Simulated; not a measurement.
Results of a calculation; reference values are marked as such.
Hg14+, 66 electrons, occupied as [Kr] 4d10 4f(5/2: 6, 7/2: 7) 5s2 5p(1/2: 2, 3/2: 3) (not the ground configuration).

Code: a radial shooting solver on a logarithmic mesh with Libxc functionals. Model: Dirac Kohn-Sham, BLYP, spin-unpolarised, spherical densities, finite nucleus; Fermi nuclear charge, rms radius 5.4648 fm.

Energy parts (hartree):
part                       energy
total                 -19593.8721
kinetic                22601.4028
electron-nucleus      -48707.0467
Hartree                 6875.3539
exchange-correlation    -363.5821

Orbitals (lengths in bohr, moments of r in powers of bohr; r(max) is where P^2 peaks):
| orbital | occ. | eigenvalue (hartree) | r(max) | small-component weight |
|---|---|---|---|---|
| 1s1/2 | 2 | -3061.295 | 0.01022 | 9.25e-02 |
| 2s1/2 | 2 | -551.2126 | 0.05937 | 2.13e-02 |
| 2p1/2 | 2 | -529.5014 | 0.04361 | 2.14e-02 |
| 2p3/2 | 4 | -457.9090 | 0.05110 | 1.89e-02 |
| 3s1/2 | 2 | -139.0730 | 0.1670 | 7.12e-03 |
| 3p1/2 | 2 | -129.2573 | 0.1557 | 7.07e-03 |
| 3p3/2 | 4 | -113.3875 | 0.1709 | 6.36e-03 |
| 3d3/2 | 4 | -97.07676 | 0.1330 | 6.25e-03 |
| 3d5/2 | 6 | -93.67420 | 0.1371 | 6.06e-03 |
| 4s1/2 | 2 | -38.81979 | 0.3755 | 2.45e-03 |
| 4p1/2 | 2 | -34.59704 | 0.3732 | 2.36e-03 |
| 4p3/2 | 4 | -30.71653 | 0.4040 | 2.09e-03 |
| 4d3/2 | 4 | -23.79231 | 0.3957 | 1.89e-03 |
| 4d5/2 | 6 | -23.06117 | 0.4050 | 1.82e-03 |
| 4f5/2 | 6 | -14.12381 | 0.3594 | 1.49e-03 |
| 5s1/2 | 2 | -14.00823 | 0.8008 | 7.44e-04 |
| 4f7/2 | 7 | -13.95941 | 0.3636 | 1.46e-03 |
| 5p1/2 | 2 | -12.46912 | 0.8322 | 6.81e-04 |
| 5p3/2 | 3 | -11.58021 | 0.8939 | 6.15e-04 |

The highest occupied level is 5p3/2 at -315.11 eV. The density falls to 0.001 e/bohr^3 at r = 2.02 bohr. Summed over all electrons, <r^2> = 14.09 bohr^2, which gives a Langevin (diamagnetic) susceptibility term of -11.2 x 10^-6 cm^3/mol. The electron density at the nucleus is 2.325e+06 e/bohr^3.

Timing: the run behind this took 0.15 s of wall time on one thread (processor not recorded).
